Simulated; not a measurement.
All-electron atom: the helium ion He+ in 1s0.75 2p0.25 (fractional occupations, a model configuration). Method: scalar-relativistic Kohn-Sham, exchange-only PBE, spin-unpolarised, spherical densities, point nucleus; without spin polarisation the odd electron is poorly described; computed with a radial shooting solver on a logarithmic mesh with Libxc functionals.

Unscreened Slater integrals over Kohn-Sham orbitals (cm^-1).

\begin{tabular}{lr}
integral & value \\ \hline
F0(2p,2p) & 61843 \\
F2(2p,2p) & 29293 \\
F0(2p,1s) & 84901 \\
G1(2p,1s) & 12622 \\
F0(1s,1s) & 271270 \\
\end{tabular}

Derived for the open shells (J is the average intra-shell exchange parameter used in DFT+U). 2p: J = F2/5 = 5859 cm^-1.

Time and hardware: the calculation behind this needed 0.03 s of wall time on one thread (processor not recorded).
